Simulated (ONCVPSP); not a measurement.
## Ba (Z = 56): excitation energies, all-electron against ONCV

ONCVPSP 4.0.1 input, shortened (lines: element, Z, core and valence counts, functional; n l f; lmax; l rc ep ncon nbas qcut; lloc lpopt rc5 dvloc0; l nproj debl; icmod fcfact rcfact), PBE, non-relativistic:

```
  Ba 56.00    9    4        4      upf
    1    0    2.00
    2    0    2.00
    2    1    6.00
    3    0    2.00
    3    1    6.00
    3    2   10.00
    4    0    2.00
    4    1    6.00
    4    2   10.00
    5    0    2.00
    5    1    6.00
    6    0    1.50
    6    1    0.50
    2
    0    3.10    0.00    4    8    4.50
    1    3.45    0.00    4    7    3.30
    2    3.35    0.18    4    9    3.30
    4    5    2.75    0.00
    0    2    3.40
    1    2    1.90
    2    3    3.90
    3    5.00    1.30
```

In the d channel the program set the typed energies aside and used -0.110, 3.790, 7.690 Ha.

Energies are relative to the spin-unpolarised reference configuration 5s2 5p6 6s1.5 6p0.5; without spin polarisation the order of configurations can differ from experiment.

```json
{"valence configuration": "5s2 5p6 6s2 6p0", "charge": "0", "ΔE all-electron (eV)": "-0.897", "error AE − PS (meV)": "-0.1"}
{"valence configuration": "5s2 5p6 6s1 6p0", "charge": "+1", "ΔE all-electron (eV)": "4.299", "error AE − PS (meV)": "-0.1"}
{"valence configuration": "5s2 5p6 6s0 6p0", "charge": "+2", "ΔE all-electron (eV)": "13.941", "error AE − PS (meV)": "-1.6"}
{"valence configuration": "5s2 5p5 6s2 6p0", "charge": "+1", "ΔE all-electron (eV)": "22.556", "error AE − PS (meV)": "-23"}
```

Levels in the configuration 5s2 5p5 6s2 6p0:

```csv
level,all-electron (eV),pseudo (eV)
5s,-41.039,-41.159
5p,-28.166,-28.218
6s,-8.735,-8.738
```

Note: no bound ghost flagged; GHOST(+) flagged for s at 113.3 eV, d at 195.0 eV.

Cost: the ONCVPSP run behind this took 6.5 s on one thread (processor not recorded).
